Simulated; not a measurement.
Reactions of `C[Si](F)(Cl)Br`.

Program: an electronic-structure code. Geometries: PBE0-D4/def2-TZVP. ΔE: electronic, gas phase. CCSD(T)/CBS is the MP2 limit (def2-TZVPP, def2-QZVPP) plus CCSD(T) − MP2 in def2-TZVPP, frozen cores. This one scheme is used for every species. Functionals use def2-TZVPP. B3LYP here is the variant with VWN-RPA as its local correlation; programs differ in this. For Br outer-core shells are correlated without core-valence functions, which leaves a few kJ/mol of doubt a bond. Scalar relativity is left out up to krypton. One conformer a species, not always the lowest.

```csv
reaction,r2SCAN-D4 (kJ/mol),MP2/CBS(def2) (kJ/mol),B3LYP-D4 (kJ/mol)
`C[Si](F)(Cl)Br` + HBr → `F[Si](Cl)(Br)Br` + CH₄,-75,-81,-74
`C[Si](F)(Cl)Br` + NH₃ → `N[Si](F)(Cl)Br` + CH₄,-60,-60,-62
`C[Si](F)(Cl)Br` + H–F → `F[Si](F)(Cl)Br` + CH₄,-135,-126,-133
`C[Si](F)(Cl)Br` + CH₄ → `C[Si](C)(F)Br` + HCl,100,101,99
`C[Si](F)(Cl)Br` → `F[Si]Cl` + `CBr`,332,340,299
`C[Si](F)(Cl)Br` → `ClBr` + `C[Si]F`,558,574,517
`C[Si](F)(Cl)Br` + H–F → `C[Si](F)(F)Cl` + HBr,-61,-45,-60
`C[Si](F)(Cl)Br` + H₂O → `C[Si](O)(F)Cl` + HBr,-23,-11,-24
`C[Si](F)(Cl)Br` → `Cl[Si]Br` + fluoromethane,407,426,375
`C[Si](F)(Cl)Br` + H₂ → `C[SiH](F)Br` + HCl,91,95,84
```

Problem. Give the CCSD(T)/CBS values in the same order. (Estimate.)

Solution. The calculation gave: -74, -59, -128, 96, 317, 538, -54, -18, 400, 84 kJ/mol.

Largest T1 diagnostic: 0.014, for `F[Si]Cl`.

Wall times of runs on species here (2 to 11 atoms): PBE0-D4/def2-TZVPP single point (21 runs), 0.05 to 6 s each on 2 to 4 threads; MP2/def2-QZVPP single point (9 runs), 9 to 22 s each on 2 to 4 threads, plus one NVIDIA H100 GPU for one of the runs. They ran on various AMD EPYC, Arm Neoverse and Intel Xeon processors (where recorded). Some hosts and some GPUs were shared, and the program was a development build.
